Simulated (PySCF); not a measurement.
# Fr⁵⁰⁺ (francium, charge +50): revPBE calculation

Configuration: [Kr] 4d1, 2D determinant. Calculation: PySCF 2.14, in an uncontracted even-tempered set (18 s from 6.4 bohr⁻², ratio 2.5; 14 p from 8.3 bohr⁻², ratio 2.5; 8 d from 8.3 bohr⁻², ratio 2.5; 4 f from 34 bohr⁻², ratio 2.7; 3 g from 51 bohr⁻², ratio 2.7); scalar relativity by spin-free X2C-1e.

```
Total energy                                                  : -22452.07 hartree
One-electron energy                                           : -26534.43 hartree
Hartree (Coulomb) energy                                      : 4416.87 hartree
Exchange-correlation energy                                   : -334.51 hartree
⟨S²⟩                                                          : 0.7501
⟨L²⟩                                                          : 6.001
Sum of ⟨r⟩                                                    : 6.180 bohr
Sum of ⟨r²⟩                                                   : 1.631 bohr²
Traceless quadrupole moment −½Σ⟨3z² − r²⟩ along its main axis : 0.0339 e·bohr²
```

| shell | electrons | mean orbital energy (eV) | spread (eV) | rms radius, mean of both spins (bohr) |
| --- | --- | --- | --- | --- |
| 1s α | 1 | -103524.6 | 0 | 0.0166 |
| 1s β | 1 | -103524.6 | 0 | 0.0166 |
| 2s α | 1 | -21065.0 | 0 | 0.0671 |
| 2s β | 1 | -21063.5 | 0 | 0.0671 |
| 2p α | 3 | -18316.5 | 1.720 | 0.0625 |
| 2p β | 3 | -18315.3 | 3.003 | 0.0625 |
| 3s α | 1 | -7065.5 | 0 | 0.169 |
| 3s β | 1 | -7064.8 | 0 | 0.169 |
| 3p α | 3 | -6281.7 | 3.779 | 0.172 |
| 3p β | 3 | -6280.9 | 4.610 | 0.172 |
| 3d α | 5 | -5521.0 | 3.409 | 0.157 |
| 3d β | 5 | -5519.7 | 5.469 | 0.157 |
| 4s α | 1 | -3306.2 | 0 | 0.340 |
| 4s β | 1 | -3302.3 | 0 | 0.340 |
| 4p α | 3 | -3013.7 | 2.402 | 0.356 |
| 4p β | 3 | -3010.0 | 6.025 | 0.356 |
| 4d α | 1 | -2716.9 | 0 | 0.353 |

Spin-orbit coupling, absent here, splits the open shell strongly.

Densities and radii are taken from the X2C orbitals without a picture-change correction, which distorts them close to the nucleus.
